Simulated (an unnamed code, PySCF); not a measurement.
Energy difference 4 R1 + R2 → 4 P1 + P2, each structure at its B3LYP-D3(BJ)/def2-SVP stationary point, reached from a drawn start (curvature not checked).
P1: H2 (SMILES [H][H]), charge 0, multiplicity 1.
R1: H2O (SMILES O), charge 0, multiplicity 1.
R2, SiH4 (SMILES [SiH4]) (charge 0, multiplicity 1, Z-matrix in Å and degrees):
```
Si
H 1 1.4905
H 1 1.4905 2 109.47
H 1 1.4905 2 109.47 3 120.00
H 1 1.4905 2 109.47 3 -120.00
```
P2, H4O4Si (SMILES O[Si](O)(O)O) (charge 0, multiplicity 1):
```xyz
9

Si     0.000     0.000     0.000
O      1.000     0.982     0.875
H      1.825     0.578     1.168
O     -1.000    -0.982     0.875
H     -1.825    -0.578     1.168
O      0.982    -1.000    -0.875
H      0.578    -1.825    -1.168
O     -0.982     1.000    -0.875
H     -0.578     1.825    -1.168
```

P less R. No zero-point or thermal terms. One arrangement of each flexible species, with no search for the lowest.

Correlated levels freeze the cores.

Codes used: unnamed code (Gaussian orbitals); PySCF for the D3/D4 terms. No computed number here is a measurement.

PBE/def2-TZVPP gives -76.94 kcal/mol for the reaction energy.

Q: How do the other levels lie against it? Give each less PBE: PBE-D3(BJ)/def2-TZVPP, r2SCAN/def2-TZVPP, PBE0/def2-TZVPP, wB97M-V/def2-TZVPP, MP2/cc-pV(Q+d)Z, CCSD(T)/cc-pV(T+d)Z.

A: PBE-D3(BJ)/def2-TZVPP -1.79; r2SCAN/def2-TZVPP -12.05; PBE0/def2-TZVPP 0.01; wB97M-V/def2-TZVPP -9.16; MP2/cc-pV(Q+d)Z -14.31; CCSD(T)/cc-pV(T+d)Z -10.51 kcal/mol. 1 of 6 lie above PBE; the widest gap is to MP2/cc-pV(Q+d)Z.

The unnamed code is an electronic-structure program.
